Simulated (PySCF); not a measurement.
# Working out the ionisation energy of Ag

Ag [Kr] 4d10 5s1 (2S) → Ag⁺ [Kr] 4d10 (1S). Calculation: PySCF 2.14, in aug-cc-pwCVTZ-PP with ECP28MDF (8s8p7d4f3g, 122 functions); scalar relativity through the core potential. Frozen: nothing. Energies in hartree (1 hartree = 27.21139 eV):

```csv
part,Ag (lower),Ag⁺ (upper)
UHF,-146.055587,-145.821674
CCSD correlation,-0.750500,-0.711497
(T),-0.027131,-0.022070
```

Task: What does Hartree-Fock give?

Result: (-145.821674) − (-146.055587) = 0.233913 hartree = 6.365 eV.

Task: What do CCSD and CCSD(T) give?

Result: The CCSD correlation energies differ by 0.039003 hartree = 1.061 eV and the triples by 0.005061 hartree = 0.138 eV, so CCSD gives 7.426 eV and CCSD(T) 7.564 eV.

Measured between the centres of the two terms (NIST): 7.576 eV, so CCSD(T) (valence and next inner shell) is off by -0.012 eV.

What remains against the reference includes basis incompleteness and higher excitations.

Timing: of two of the runs behind this (PySCF), the shorter needed 44 s of wall time and the longer 6.5 min, on one thread of Intel Xeon Platinum 8488C. The hosts were shared, so the times are rough. Work shared with other runs, such as the integrals, isn't counted.
